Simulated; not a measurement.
Results of a calculation; reference values are marked as such.
Species: Pd. Configuration: [Kr] 4d10. Code: a radial shooting solver on a logarithmic mesh with Libxc functionals. Model: scalar-relativistic Kohn-Sham, SOGGA, spin-unpolarised, spherical densities, point nucleus.

Radial electron density D(r) = 4 pi r^2 rho(r):

| r (bohr) | D(r) (e/bohr) |
|---|---|
| 0.004259 | 13.07 |
| 0.005635 | 19.51 |
| 0.007397 | 27.70 |
| 0.009709 | 37.42 |
| 0.01274 | 47.40 |
| 0.01673 | 55.38 |
| 0.02196 | 58.74 |
| 0.02882 | 56.45 |
| 0.03783 | 51.57 |
| 0.04965 | 51.10 |
| 0.06518 | 59.84 |
| 0.08624 | 71.90 |
| 0.1132 | 71.73 |
| 0.1486 | 57.54 |
| 0.195 | 48.82 |
| 0.256 | 55.90 |
| 0.336 | 56.45 |
| 0.441 | 36.28 |
| 0.5789 | 17.95 |
| 0.7598 | 16.18 |
| 0.9973 | 16.82 |
| 1.309 | 11.55 |
| 1.732 | 5.555 |
| 2.274 | 2.309 |
| 2.984 | 0.8458 |
| 3.917 | 0.2530 |
| 5.141 | 0.05713 |

D(r) has 4 maxima, at r = 0.0223, 0.0988, 0.298, 0.906 bohr, and minima at 0.0444, 0.193, 0.679 bohr, inside which lie 2.01, 11.13, 29.06 electrons.

Time and hardware: the run behind this needed 0.11 s (wall time) on one thread of Arm Neoverse V2. The host was shared, so the time is rough.
